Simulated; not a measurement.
Values are calculated unless marked as measured or tabulated.
All-electron atom: At II in [Hg] 6p4 (the NIST ground configuration).

Code: a radial shooting solver on a logarithmic mesh with Libxc functionals. Model: scalar-relativistic Kohn-Sham, r2SCAN, spin-unpolarised, spherical densities, finite nucleus; meta-GGA in the generalised Kohn-Sham scheme; Fermi nuclear charge, rms radius 5.5391 fm.

Energy parts (eV):
total: -622113.96
kinetic: 710280.68
electron-nucleus: -1557678.50
Hartree: 236478.36
exchange-correlation: -11194.50

Orbitals (lengths in bohr, moments of r in powers of bohr; r(max) is where P^2 peaks):
| orbital | occ. | eigenvalue (eV) | <r^4> | <1/r> | r(max) |
|---|---|---|---|---|---|
| 1s | 2 | -95981.12 | 2.957e-07 | 107.2 | 0.009300 |
| 2s | 2 | -17440.59 | 0.00004199 | 25.23 | 0.05431 |
| 2p | 6 | -14836.36 | 0.00003574 | 21.86 | 0.04555 |
| 3s | 2 | -4275.041 | 0.001493 | 9.353 | 0.1532 |
| 3p | 6 | -3533.179 | 0.001697 | 8.381 | 0.1540 |
| 3d | 10 | -2808.434 | 0.001307 | 7.832 | 0.1258 |
| 4s | 2 | -1021.476 | 0.03176 | 4.038 | 0.3434 |
| 4p | 6 | -777.5327 | 0.04292 | 3.615 | 0.3633 |
| 4d | 10 | -504.1803 | 0.05649 | 3.256 | 0.3683 |
| 4f | 14 | -205.6908 | 0.08111 | 2.881 | 0.3284 |
| 5s | 2 | -198.8709 | 0.6982 | 1.733 | 0.7372 |
| 5p | 6 | -128.6372 | 1.194 | 1.495 | 0.8197 |
| 5d | 10 | -49.6339 | 3.375 | 1.172 | 0.9633 |
| 6s | 2 | -28.4721 | 26.56 | 0.6679 | 1.712 |
| 6p | 4 | -14.7201 | 72.88 | 0.5145 | 2.120 |

The highest occupied level is 6p at -14.720 eV. Summed over all electrons, <r^2> = 63.84 bohr^2, which gives a Langevin (diamagnetic) susceptibility term of -50.6 x 10^-6 cm^3/mol. The density falls to 0.001 e/bohr^3 at r = 4.31 bohr. For comparison, the ionisation energy in NIST's Atomic Spectra Database is 17.88 eV (semi-empirical). In exact Kohn-Sham theory the highest level is minus the ionisation energy, but local and semilocal functionals leave it too shallow, through self-interaction and a potential that decays too fast; potentials with the right tail come closer. The electron density at the nucleus is 3.805e+06 e/bohr^3 (large components only).

Beside tabulated values, note that spin-unpolarised runs miss the spin-polarisation part of the exchange energy of open shells, and scalar-relativistic runs lack spin-orbit coupling.

The run behind this took 0.11 s of wall time on one thread (processor not recorded).
